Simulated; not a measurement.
Program: an electronic-structure code.

The input (input.yaml):

```yaml
crystal:
  lattice:
    - [6.02765, 0.0, 0.0]
    - [0.0, 6.02765, 0.0]
    - [0.0, 0.0, 6.02765]
  atoms:
    - { symbol: O, position: [0.18609768, 0.83378329, 0.36344941] }
    - { symbol: H, position: [0.2747831, 0.96149501, 0.3176853] }
    - { symbol: H, position: [0.08104101, 0.81698544, 0.22937485] }
    - { symbol: O, position: [0.24558599, 0.31481058, 0.87222743] }
    - { symbol: H, position: [0.3560048, 0.42991534, 0.82907565] }
    - { symbol: H, position: [0.28438642, 0.16577589, 0.81895292] }
    - { symbol: O, position: [0.34641606, 0.76605814, 0.78091769] }
    - { symbol: H, position: [0.48451026, 0.85382292, 0.72915352] }
    - { symbol: H, position: [0.27330798, 0.76847423, 0.63766356] }
    - { symbol: O, position: [0.57763153, 0.51493419, 0.26024243] }
    - { symbol: H, position: [0.65977837, 0.64930505, 0.21088881] }
    - { symbol: H, position: [0.43975505, 0.56178114, 0.17783014] }
    - { symbol: O, position: [0.78477908, 0.22900819, -0.00526961] }
    - { symbol: H, position: [0.70018413, 0.32979843, 0.10008123] }
    - { symbol: H, position: [0.91665353, 0.31057573, -0.02281903] }
    - { symbol: O, position: [0.85151484, 0.8368153, 0.08719241] }
    - { symbol: H, position: [0.82385881, 1.01457016, 0.06841517] }
    - { symbol: H, position: [0.84151495, 0.7984481, -0.06286646] }
    - { symbol: "N", position: [0.72665443, -0.0277748, 0.59246973] }
    - { symbol: H, position: [0.7429902, 0.12464072, 0.65783973] }
    - { symbol: H, position: [0.87314438, -0.04867009, 0.51716234] }
    - { symbol: H, position: [0.63009929, -0.01895975, 0.46421731] }
basis:
  ecutwfc: 420.0
kpoints:
  mp_grid: { grid: [1, 1, 1] }
hamiltonian:
  xc: pbe
  dispersion: d3bj
scf:
  occupations: { method: fermi_dirac, width: 0.05 }
  lower_state_search: "off"
  max_iter: 3
md:
  timestep: 0.5
  n_steps: 25
  ensemble: nvt_langevin
  temperature: 400.0
  initial_velocities: maxwell_boltzmann
  seed: 308976
  friction: 0.05
```

Run as:

```bash
$ dft run input.yaml --threads 1 --pin off --max-ram 3072MiB --backend cpu --events-out ev --progress --plain --runs-dir out
```

Q: Does this input run?

A: The calculation stopped without meeting its thresholds.

```
[...]
Error: did not converge after 3 iterations: dr2 = 2.04e-3 (threshold 2.20e-8), under the density mixer `msr1`, which `scf.mixing.algorithm: auto` chose by the deck's other keys (type `scf.mixing.algorithm: msr1` to keep it); raise `scf.max_iter`, which need not help a stalled SCF, or adjust the mixing (`scf.mixing`) or, under a smearing, its width (`scf.occupations.width`, in either direction: another width is another result); this run sums exchange and correlation on more points than the dense …
```

The run behind this (22 atoms in its input, 3 SCF iterations) lasted 1.1 s of wall time on one thread of Arm Neoverse V1, with a peak memory of 0.29 GiB. The host was shared, and the program was a development build.
